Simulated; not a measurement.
**Strength of the O–Ga bond: C2H7GaO3 → CH4GaO2 + CH3O**

Species: C2H7GaO3 `C[O][Ga]([OH])[O]C`, singlet; CH4GaO2 `C[O][Ga][OH]`, doublet; CH3O `C[O]`, doublet. 

Shapes, held fixed at every level: PBE0-D4/def2-TZVP. Flexible molecules stand in one conformer, not always the lowest. Programs: an electronic-structure code. Electronic energies: no zero-point or thermal term.

Estimate ΔE of this reaction.

The highest level, CCSD(T)/def2-TZVPP, gives ΔE = +399.1 kJ/mol; the levels span +359.2 to +434.6. The column of differences is taken from that level and isn't an error. No measured value is set beside it here. Open shells run unrestricted unless RO is named. Relativity is left out for Ga unless named. Correlated rows may include outer-core shells of Ga, which these sets cover unevenly.

| level | kind | ΔE (kJ/mol) | less CCSD(T)/def2-TZVPP |
| --- | --- | --- | --- |
| PBE-D4/def2-TZVPP | GGA | +359.2 | -39.9 |
| B3LYP-D4/def2-TZVPP | global hybrid | +360.7 | -38.4 |
| PBE0-D4/def2-TZVPP | global hybrid | +366.5 | -32.6 |
| wB97M-V/def2-TZVPP | range-separated hybrid | +382.1 | -17.0 |
| B2PLYP/def2-TZVPP | double hybrid | +377.8 | -21.3 |
| MP2/def2-TZVPP | perturbation theory | +434.6 | +35.5 |
| CCSD/def2-TZVPP | coupled cluster or CI | +390.3 | -8.8 |
| CCSD(T)/def2-TZVPP | coupled cluster or CI | +399.1 | 0.0 |

Time and hardware: 19 timed runs behind this (inputs of 5 to 13 atoms) took 2.1 to 23 s of wall time each (median 6 s), on 2 threads of AMD EPYC 7R13 (where recorded), plus one NVIDIA H100 GPU for 7 of the runs. Some hosts and some GPUs were shared, so the times are rough. The program was a development build.
